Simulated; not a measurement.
The mean radii <r> (bohr) of the occupied orbitals of an atom or ion are listed with their occupations. Method: scalar-relativistic Kohn-Sham, PBE, spin-polarised, spherical densities, finite nucleus; Fermi nuclear charge, rms radius of each element as measured or else 0.836 A^(1/3) + 0.57 fm; computed with a radial shooting solver on a logarithmic mesh with Libxc functionals.

orbital  occ.      <r>
1s up       1  0.01366
1s down     1  0.01366
2s up       1  0.05729
2s down     1  0.05729
2p up       3  0.05335
2p down     3  0.05334
3s up       1   0.1462
3s down     1   0.1462
3p up       3   0.1496
3p down     3   0.1496
3d up       5   0.1356
3d down     5   0.1355
4s up       1   0.2934
4s down     1   0.2935
4p up       3   0.3070
4p down     3   0.3071
4d up       2   0.3043

Name the element and its charge. Open shells, if any, are filled with parallel spins first.

Answer. Z = 92, uranium, charge +54: U54+ in [Kr] 4d2. The 1s radius gives Z: for a bare nucleus <r> = (2 gamma + 1)/(2Z) with gamma = sqrt(1 - (Z/c)^2), 0.01349 bohr for Z = 92, and screening makes it slightly larger (0.01366 here). The occupations add up to 38, and the charge is Z minus that.

Timing: the run behind this took 0.19 s on one thread (processor not recorded).
